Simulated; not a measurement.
Reactions of F3H2NZr, SMILES `[NH2][Zr]([F])([F])[F]`.

Gas-phase electronic energies from the program, PBE0-D4/def2-TZVP geometries. CCSD(T)/CBS adds triple-zeta CCSD(T) − MP2 to the extrapolated MP2 energy (def2 sets, frozen cores). This one scheme is used for every species. Double bonds are as drawn, so ΔE can hold a change between cis and trans. Functionals use def2-TZVPP. Elements past krypton have def2 core potentials. For Se, Zr outer-core shells are correlated without core-valence functions, which leaves a few kJ/mol of doubt a bond. Scalar relativity is left out up to krypton. Each species was taken in one conformer, which may not be the lowest.

| reaction | r2SCAN-D4 (kJ/mol) | MP2/CBS(def2) (kJ/mol) | PBE0-D4 (kJ/mol) | CCSD(T)/CBS(def2) (kJ/mol) |
| --- | --- | --- | --- | --- |
| `[NH2][Zr]([F])([F])[F]` + `B/C=C/CO` → `[NH2][Zr]([OH])([F])[F]` + `B/C=C/CF` | 42 | 41 | 43 | 40 |
| `[NH2][Zr]([F])([F])[F]` + `CO[Si](C)(F)[SeH]` → `[F][Zr]([F])([F])[SeH]` + `CO[Si](C)(N)F` | -42 | -38 | -38 | -40 |
| `[NH2][Zr]([F])([F])[F]` + `CNC` → `C[N](C)[Zr]([F])([F])[F]` + NH₃ | -10 | -16 | -9 | -12 |
| `[NH2][Zr]([F])([F])[F]` + HCl → `[F][Zr]([F])([F])[Cl]` + NH₃ | -101 | -98 | -98 | -95 |

Largest T1 diagnostic: 0.017, for `[F][Zr]([F])([F])[Cl]`.

Wall-clock times of runs on species here: PBE0-D4/def2-TZVP vibrational analysis (9 runs), 1.5 s to 3 min each. They ran on 2 to 4 threads of various AMD EPYC and Arm Neoverse processors (where recorded), plus one NVIDIA H100 GPU for one of the runs. Some shared hosts and GPUs; development build.
